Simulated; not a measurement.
Consider the formal hydrolysis of a C–N bond: `NC1(F)BN1` + H₂O → `OC1(F)BN1` + NH₃.

Program: an electronic-structure code. Geometries: PBE0-D4/def2-TZVP. ΔE: electronic, gas phase. CBS: MP2 limit from def2 TZ/QZ plus the TZ coupled-cluster correction, frozen cores. This one scheme is used for every species. Functionals use def2-TZVPP. B3LYP here is the variant with VWN-RPA as its local correlation; programs differ in this. HSE06 is defined as in plane-wave codes. Each species was taken in one conformer, which may not be the lowest.

`NC1(F)BN1`:

Cartesian coordinates in Å:
```
N 0.268 -1.302 0.406
C -0.111 0.047 0.291
F -1.060 0.398 1.263
B 0.656 1.180 -0.429
N -0.428 0.586 -0.983
H -0.540 -1.907 0.504
H 0.863 -1.438 1.211
H 1.477 2.017 -0.575
H -1.126 0.419 -1.688
```

H₂O:

```xyz
3

O    -0.250    0.298    0.007
H     0.708    0.338    0.045
H    -0.459   -0.636   -0.052
```

`OC1(F)BN1`:

Cartesian coordinates in Å:
```
O -0.858 -1.070 0.808
C -0.069 -0.438 -0.110
F 0.814 -1.355 -0.643
B -0.397 0.889 -0.818
N 0.522 0.817 0.184
H -0.302 -1.652 1.342
H -0.923 1.621 -1.582
H 1.212 1.188 0.820
```

NH₃:

Cartesian coordinates in Å:
```
N 0.137 -0.147 0.198
H 0.522 -0.309 -0.724
H -0.845 -0.394 0.157
H 0.186 0.850 0.369
```

| level | ΔE (kcal/mol) |
| --- | --- |
| revPBE-D4 | 2.5 |
| B3LYP-D4 | 2.0 |
| ωB97X-V | 1.9 |
| ωB97M-V | 2.0 |
| HSE06 | 1.9 |
| CCSD/def2-SVP | 1.3 |
| HF/def2-QZVPP | 0.9 |
| MP2/CBS(def2) | 3.8 |

Task: What does CCSD(T)/CBS give? (Estimate.)

Result: Computed: +2.9 kcal/mol. The listed levels differ from it by -0.4, -0.9, -1.0, -0.9, -1.0, -1.6, -2.0, 0.9 kcal/mol.

Task: What do rigid-rotor, harmonic-oscillator terms from PBE0-D4/def2-TZVP frequencies (298.15 K, 1 bar) make of the CCSD(T)/CBS value? (Best estimate.)

Result: Computed: ΔZPE = +0.1 kcal/mol, ΔH = +3.0 kcal/mol, ΔS = 0 J/(mol·K), ΔG = +2.9 kcal/mol.

Largest T1 diagnostic among the species: 0.013.

At CCSD(T), def2-SVP lies −1.7 kcal/mol from the extrapolated value and def2-TZVPP −0.7 kcal/mol. Leaving LDA and LC-ωPBE aside and taking each functional with its dispersion term where it has one, the values, not all of them listed here, spread over 1.4 kcal/mol, from B97M-V to revPBE-D4.

CCSD(T)/CBS has its own doubt, a few kJ/mol and more with outer-core shells, so smaller differences from it don't rank the levels.

Wall-clock times of runs on species here (3 to 9 atoms): revPBE-D4/def2-TZVPP single point (4 runs), 0.2 to 2.4 s each; CCSD(T)/def2-SVP single point (4 runs), 0.15 to 5 s each; LC-wPBE/def2-TZVPP single point (3 runs), 0.75 to 2.9 s each; wB97M-V/def2-TZVPP single point (4 runs), 0.55 to 12 s each; PBE0-D4/def2-TZVP relaxation (4 runs), 0.8 to 30 s each; PBE0-D4/def2-TZVP vibrational analysis (4 runs), 0.8 s to 2.3 min each. They ran on 2 threads of various AMD EPYC and Arm Neoverse processors (where recorded). Some hosts were shared, so the times are rough. The program was a development build.
